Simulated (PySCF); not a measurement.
PySCF input (HF/def2-TZVPD):

```python
from pyscf import gto, scf, dft

mol = gto.M(
    atom='''
    Se   -0.00812663   -0.28330172    0.07847759
    F     1.93385004   -0.25006775    0.02401380
    F     0.04141530    1.44377429   -0.39994083
    F    -1.94456472   -0.12345560    0.07945614
    ''',
    basis='def2-tzvpd',
    charge=-1,
    spin=0,
    verbose=4,
)

mf = scf.RHF(mol).density_fit(auxbasis='def2-universal-jkfit')
mf.conv_tol = 1e-9
mf.max_cycle = 100
mf.max_memory = 1500
mf.kernel()
if not mf.converged:
    mf = mf.newton()
    mf.kernel(mf.make_rdm1())
mf.analyze()
```

End of the output:

```
Extra cycle  E= -2698.29842067518  delta_E= 1.82e-12  |g|= 1.82e-06  |ddm|= 4.4e-06
converged SCF energy = -2698.29842067518
**** SCF Summaries ****
Total Energy =                       -2698.298420675175748
Nuclear Repulsion Energy =             301.335783628405466
One-electron Energy =                -4376.466226977998303
Two-electron Energy =                 1376.832022674416976
Two-electron Coulomb Energy =         1492.837036748166611
DFT Exchange-Correlation Energy =     -116.005014073749635
HOMO-LUMO gap [eV] =                     9.233665026975844
**** MO energy ****
MO #1   energy= -460.746967172529  occ= 2
MO #2   energy= -60.5428776281228  occ= 2
MO #3   energy= -54.1447168467829  occ= 2
MO #4   energy= -54.1436444203599  occ= 2
MO #5   energy= -54.140645455416   occ= 2
MO #6   energy= -26.1019960310913  occ= 2
MO #7   energy= -26.023472029002   occ= 2
MO #8   energy= -26.0234673438622  occ= 2
MO #9   energy= -8.80447933164386  occ= 2
MO #10  energy= -6.53850579408887  occ= 2
MO #11  energy= -6.53656038993876  occ= 2
MO #12  energy= -6.52402440845975  occ= 2
MO #13  energy= -2.53615780588244  occ= 2
MO #14  energy= -2.53311807147444  occ= 2
MO #15  energy= -2.51662860250262  occ= 2
MO #16  energy= -2.51406539378577  occ= 2
MO #17  energy= -2.51020686529629  occ= 2
MO #18  energy= -1.38074054718584  occ= 2
MO #19  energy= -1.29322068147128  occ= 2
MO #20  energy= -1.2928753998858   occ= 2
MO #21  energy= -0.711842191139951 occ= 2
MO #22  energy= -0.488511341094388 occ= 2
MO #23  energy= -0.475396345903326 occ= 2
MO #24  energy= -0.463981830118272 occ= 2
MO #25  energy= -0.4305668937456   occ= 2
MO #26  energy= -0.396280655853735 occ= 2
MO #27  energy= -0.388642440531616 occ= 2
MO #28  energy= -0.375984869598484 occ= 2
MO #29  energy= -0.371745281357881 occ= 2
MO #30  energy= -0.285648262658086 occ= 2
MO #31  energy= -0.164123264559592 occ= 2
MO #32  energy= 0.175207669196933  occ= 0
MO #33  energy= 0.189044255955522  occ= 0
MO #34  energy= 0.193468449397542  occ= 0
MO #35  energy= 0.216892789481267  occ= 0
MO #36  energy= 0.265605525239777  occ= 0
MO #37  energy= 0.277882869547479  occ= 0
MO #38  energy= 0.309433990352555  occ= 0
MO #39  energy= 0.316317140494443  occ= 0
MO #40  energy= 0.32927718292553   occ= 0
MO #41  energy= 0.333022940767282  occ= 0
MO #42  energy= 0.340196669244368  occ= 0
MO #43  energy= 0.352727125380757  occ= 0
MO #44  energy= 0.374786801003299  occ= 0
MO #45  energy= 0.378947424454906  occ= 0
MO #46  energy= 0.386480775118313  occ= 0
MO #47  energy= 0.394557778415776  occ= 0
MO #48  energy= 0.415713563693452  occ= 0
MO #49  energy= 0.469561920730738  occ= 0
MO #50  energy= 0.483103618863304  occ= 0
MO #51  energy= 0.487809335938454  occ= 0
MO #52  energy= 0.523259243650656  occ= 0
MO #53  energy= 0.564343081571278  occ= 0
MO #54  energy= 0.582505836968218  occ= 0
MO #55  energy= 0.607489150165411  occ= 0
MO #56  energy= 0.647410590416098  occ= 0
MO #57  energy= 0.70880860480189   occ= 0
MO #58  energy= 0.72548855363446   occ= 0
MO #59  energy= 0.728097206878799  occ= 0
MO #60  energy= 0.760995724928986  occ= 0
MO #61  energy= 0.781659517590576  occ= 0
MO #62  energy= 0.802178789698014  occ= 0
MO #63  energy= 0.842589437609811  occ= 0
MO #64  energy= 0.865322556711171  occ= 0
MO #65  energy= 0.891004585312734  occ= 0
MO #66  energy= 0.908984680656274  occ= 0
MO #67  energy= 0.928301859765525  occ= 0
MO #68  energy= 0.954969372070308  occ= 0
MO #69  energy= 0.97478849670082   occ= 0
MO #70  energy= 0.978483997730909  occ= 0
MO #71  energy= 0.98199510516363   occ= 0
MO #72  energy= 0.991280272946921  occ= 0
MO #73  energy= 0.992725995460908  occ= 0
MO #74  energy= 0.996154302365433  occ= 0
MO #75  energy= 1.00918960565411   occ= 0
MO #76  energy= 1.04116233530604   occ= 0
MO #77  energy= 1.06138259996896   occ= 0
MO #78  energy= 1.15102818772949   occ= 0
MO #79  energy= 1.18967688681051   occ= 0
MO #80  energy= 1.26319868128971   occ= 0
MO #81  energy= 1.28911614814839   occ= 0
MO #82  energy= 1.33417417489223   occ= 0
MO #83  energy= 1.40216896759087   occ= 0
MO #84  energy= 1.41112430213768   occ= 0
MO #85  energy= 1.43648109804014   occ= 0
MO #86  energy= 1.46742310432141   occ= 0
MO #87  energy= 1.51041245308346   occ= 0
MO #88  energy= 1.61600117846101   occ= 0
MO #89  energy= 1.67337023720005   occ= 0
MO #90  energy= 1.68697624980429   occ= 0
MO #91  energy= 1.72250585188561   occ= 0
MO #92  energy= 1.76891298905865   occ= 0
MO #93  energy= 1.78417879030666   occ= 0
MO #94  energy= 1.78697738731611   occ= 0
MO #95  energy= 1.84435132541155   occ= 0
MO #96  energy= 1.89156785292795   occ= 0
MO #97  energy= 1.93282510497641   occ= 0
MO #98  energy= 1.94242198040397   occ= 0
MO #99  energy= 1.96791097605214   occ= 0
MO #100 energy= 2.00608151481427   occ= 0
MO #101 energy= 2.01688148035345   occ= 0
MO #102 energy= 2.03926182357819   occ= 0
MO #103 energy= 2.09915032396792   occ= 0
MO #104 energy= 2.42132185776522   occ= 0
MO #105 energy= 2.45538687524927   occ= 0
MO #106 energy= 2.76390452391262   occ= 0
MO #107 energy= 2.78428922243526   occ= 0
[...]
```
